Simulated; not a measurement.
Computed with CAM-B3LYP-D3(BJ)/def2-SVP // PBE-D3(BJ)/def2-SVP run with an electronic-structure code. Isolated molecules, 0 K electronic values unless said otherwise. One relaxed conformer stands for a flexible species; it need not be the lowest.  In the def2 sets, heavy atoms carry core potentials.

Reference species: football cage [(HSn)11(trifluoromethylSn)O14(OH)6]2+, five-coordinate site (charge +2, multiplicity 1).

| Item | Result |
|---|---|
| HOMO–LUMO gap | 8.19 eV |
| LUMO | -6.66 eV |
| HOMO | -14.85 eV |

Changed species: football cage [(HSn)11(vinylSn)O14(OH)6]2+, five-coordinate site (Y = vinyl; the reference has Y = trifluoromethyl).

### Question
Give the shifts of the HOMO–LUMO gap, LUMO and HOMO.

### Answer
the HOMO–LUMO gap drops by 0.20 eV, to 7.99 eV; the LUMO increases by 0.25 eV, to -6.41 eV; the HOMO increases by 0.45 eV, to -14.40 eV.
